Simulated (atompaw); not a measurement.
# What the settings do to the PAW (atompaw) potential of technetium

Base potential:

* Element: technetium
* Generator: atompaw 4.2.0.5
* Type: PAW
* Functional: PBEsol
* Relativity: scalar-relativistic
* Frozen core: [Kr]
* Valence charge: 7
* Reference configuration: 4d5 5s1 5p1
* Partial waves: 5s (bound): rc 2.95 bohr; 5s channel at 1.6 Ry: rc 2.95 bohr; 5p (bound): rc 2.95 bohr; 5p channel at 1.55 Ry: rc 2.95 bohr; 4d (bound): rc 2.95 bohr; 4d channel at 0.5 Ry: rc 1.45 bohr
* Local potential: bessel scheme, radius 2.30 bohr
* Core correction: smooth core density matched at 1.50 bohr
* Augmentation charge: sinc compensation charge, radius 2.65 bohr; PAW radius 2.95 bohr; waves and projectors: custom rrkj vanderbiltortho

Cutoffs, loose and tight: the cutoffs (Ry, on a coarse ladder) from which the occupation-weighted sum of valence levels, in a spherical-Bessel basis at the reference potential, stays within 10 and 1 mRy of its value at 400 Ry. They see the waves, projectors and local potential, not the compensation charge or the core. A dash means not determined.

| change | outcome | cutoff, loose | cutoff, tight | bound ghosts |
| --- | --- | --- | --- | --- |
| base | generated | 10 Ry | 15 Ry | none |
| wave 4d channel at 0.5 Ry: rc 1.45 bohr becomes 4d channel at -0.43 Ry: rc 1.45 bohr | failed: atompaw: The overlap operator has at least one negative eigenvalue! | – | – | – |
| wave 4d channel at 0.5 Ry: rc 1.45 bohr becomes 4d channel at -0.29 Ry: rc 1.45 bohr | failed: atompaw: The overlap operator has at least one negative eigenvalue! | – | – | – |
| wave 4d channel at 0.5 Ry: rc 1.45 bohr becomes 4d channel at -0.03 Ry: rc 1.45 bohr | failed: atompaw: The overlap operator has at least one negative eigenvalue! | – | – | – |
| wave 4d channel at 0.5 Ry: rc 1.45 bohr becomes 4d channel at 1.65 Ry: rc 1.45 bohr | generated | 12 Ry | 18 Ry | none |
| wave 4d channel at 0.5 Ry: rc 1.45 bohr becomes 4d channel at 3.49 Ry: rc 1.45 bohr | generated | 12 Ry | 18 Ry | none |
| wave 4d channel at 0.5 Ry: rc 1.45 bohr becomes 4d channel at 7.9 Ry: rc 1.45 bohr | generated | 12 Ry | 18 Ry | none |

Question: What comes out with this change to the base: wave 4d channel at 0.5 Ry: rc 1.45 bohr becomes 4d channel at 0.75 Ry: rc 1.45 bohr?

Answer: outcome: generated; cutoff, loose: 12 Ry; cutoff, tight: 15 Ry; bound ghosts: none.

Time and hardware: 8 timed runs behind this (3 unconverged or failed) lasted 2.5 to 2.8 s of wall time each (median 2.8 s), on one thread (processor not recorded).
